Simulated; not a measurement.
`[CH3][Ta](=[S])([Cl])[Cl]`. The species carries charge 0 and has multiplicity 1. Ta: def2 effective core potential.

```tsv
atom	x (Å)	y (Å)	z (Å)
C1	0.9750	0.0996	-0.5970
Ta2	-0.8246	-0.0983	0.5110
S3	-1.7989	1.7897	0.2309
Cl4	-2.0139	-1.7875	-0.4549
Cl5	-0.2291	-0.3997	2.6916
H6	0.7626	0.2969	-1.6522
H7	1.5776	0.9294	-0.2148
H8	1.5514	-0.8302	-0.5146
```

List the harmonic frequencies (cm⁻¹, unscaled) at PBE0-D4/def2-TZVP. (Best estimate.)

Computed: 97, 120, 133, 140, 150, 174, 396, 406, 541, 548, 552, 635, 1199, 1399, 1405, 3021, 3112, 3125.

Is this a minimum?

Yes, all 18 modes are real.

Give the ideal-gas thermochemistry at 298.15 K and 1 bar (rigid rotor, harmonic oscillator; point group Cs, symmetry number 1).

Zero-point energy 102.6 kJ/mol; H(298) − E = 126.6 kJ/mol; entropy 392.4 J/(mol·K), of which translation 179.9, rotation 122.8, vibration 89.6; G(298) − E = 9.6 kJ/mol. Modes under 100 cm⁻¹ are hindered rotations or soft bends, so the harmonic entropy is rough.

Rotational constants (cm⁻¹)?

0.05244, 0.04492, 0.035.

Wall-clock times of runs on this molecule (8 atoms): PBE0-D4/def2-TZVP relaxation, 30 s; PBE0-D4/def2-TZVP vibrational analysis, 2.9 min. They ran on 4 threads of Arm Neoverse V1. The hosts were shared, and the program was a development build.
